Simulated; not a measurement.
Results of a calculation; reference values are marked as such.
Isoelectronic series with 5 electrons, each ion in its NIST ground configuration. Level of theory: scalar-relativistic Kohn-Sham, LDA (Slater exchange, Perdew-Wang correlation), spin-unpolarised, spherical densities, point nucleus (a radial shooting solver on a logarithmic mesh with Libxc functionals). Total energies (hartree) and orbital eigenvalues (hartree):

\begin{tabular}{lrrrrr}
ion & configuration & E (hartree) & 2p & 2s & 1s \\ \hline
B & [He] 2s2 2p1 & -24.35062 & -0.13653 & -0.34484 & -6.56600 \\
Al8+ & [He] 2s2 2p1 & -203.25179 & -11.20734 & -12.24617 & -66.34672 \\
Sc16+ & [He] 2s2 2p1 & -560.50075 & -38.40352 & -40.40029 & -190.9870 \\
Cu24+ & [He] 2s2 2p1 & -1099.95865 & -81.84459 & -85.17404 & -381.7867 \\
Rb32+ & [He] 2s2 2p1 & -1827.65191 & -141.7889 & -147.2118 & -640.8795 \\
Rh40+ & [He] 2s2 2p1 & -2752.09752 & -218.5941 & -227.4419 & -971.3035 \\
I48+ & [He] 2s2 2p1 & -3884.83280 & -312.7186 & -327.1381 & -1377.193 \\
Pm56+ & [He] 2s2 2p1 & -5241.2162 & -424.7259 & -448.0150 & -1864.072 \\
Tm64+ & [He] 2s2 2p1 & -6841.6497 & -555.2914 & -592.3739 & -2439.302 \\
Ir72+ & [He] 2s2 2p1 & -8713.4949 & -705.2102 & -763.3339 & -3112.781 \\
At80+ & [He] 2s2 2p1 & -10894.2001 & -875.4079 & -965.2093 & -3898.094 \\
Np88+ & [He] 2s2 2p1 & -13436.7042 & -1066.953 & -1204.166 & -4814.483 \\
Md96+ & [He] 2s2 2p1 & -16419.5178 & -1281.068 & -1489.450 & -5890.529 \\
Mt104+ & [He] 2s2 2p1 & -19967.6541 & -1519.140 & -1835.951 & -7171.774 \\
\end{tabular}

Timing: 14 timed runs behind this needed 0.04 to 0.05 s of wall time each (median 0.04 s), on one thread (processor not recorded).
